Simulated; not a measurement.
Input:

Input:
```yaml
crystal:
  periodic: [false, false, false]
  atoms:
    - {symbol: Sc, position_ang: [0.27481377, -0.10347922, 0.27052579]}
    - {symbol: O, position_ang: [0.94161406, 0.30633831, -1.41932257]}
    - {symbol: H, position_ang: [0.99024011, 0.56062880, -2.33921172]}
    - {symbol: O, position_ang: [-1.48255231, -0.10265176, 0.88682468]}
    - {symbol: H, position_ang: [-2.43382323, -0.01705759, 0.91815310]}
basis:
  gaussian:
    orbitals: def2-TZVP
hamiltonian:
  xc: {name: HF}
magnetization: {spin_polarized: true, initial_magnetization: 1}
relax: {f_tol: 0.003, max_steps: 100}
```

Problem. Predict the final energy.

Solution. -910.83405 Eh (HF/def2-TZVP). The basis has 119 functions.
